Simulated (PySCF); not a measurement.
## Curvature of the energy in the electron number along the noble gases, charge +2

Calculated with PySCF 2.14, in def2-SVP, non-relativistic, def2-SVP with the def2 core potential (28 electrons), ECP, def2-SVP with the def2 core potential (60 electrons), ECP: one orbital is emptied in steps, and each cell gives the departure of E from the straight line at half an electron, in eV (from a cubic fit). The exact functional gives zero.

| species | orbital | LDA | PBE | r2SCAN | PBE0 | BHandHLYP | LC-wPBE | wB97X | UHF |
| --- | --- | --- | --- | --- | --- | --- | --- | --- | --- |
| Ne(2+) | 2p beta | -2.87 | -2.82 | -2.49 | -1.98 | -1.20 | -1.41 | -1.33 | 0.52 |
| Ar(2+) | 3p beta | -1.66 | -1.61 | -1.46 | -1.15 | -0.74 | -0.41 | -0.49 | 0.23 |
| Kr(2+) | 4p beta | -1.45 | -1.40 | -1.28 | -1.00 | -0.66 | -0.28 | -0.41 | 0.18 |
| Xe(2+) | 5p beta | -1.23 | -1.19 | -1.08 | -0.85 | -0.57 | -0.14 | -0.33 | 0.16 |
| Rn(2+) | 6p beta | -1.16 | -1.12 | -1.00 | -0.81 | -0.54 | -0.11 | -0.30 | 0.15 |

**Question.** How does the mean departure depend on the functional?

**Answer.** LDA -1.68 eV; PBE -1.63 eV; r2SCAN -1.46 eV; PBE0 -1.16 eV; BHandHLYP -0.74 eV; LC-wPBE -0.47 eV; wB97X -0.57 eV; UHF 0.25 eV. Semilocal functionals are convex (delocalisation error), Hartree-Fock is concave or straight, and exact exchange removes curvature roughly in proportion to its share, so among the functionals the range-separated hybrids usually come closest to zero.

No spin-orbit coupling is included.

Time and hardware: 24 of the runs behind this (PySCF) needed 0.14 to 9.7 s of wall time each (median 4.2 s), on one thread of various AMD EPYC and Arm Neoverse processors. The hosts were shared with other jobs.
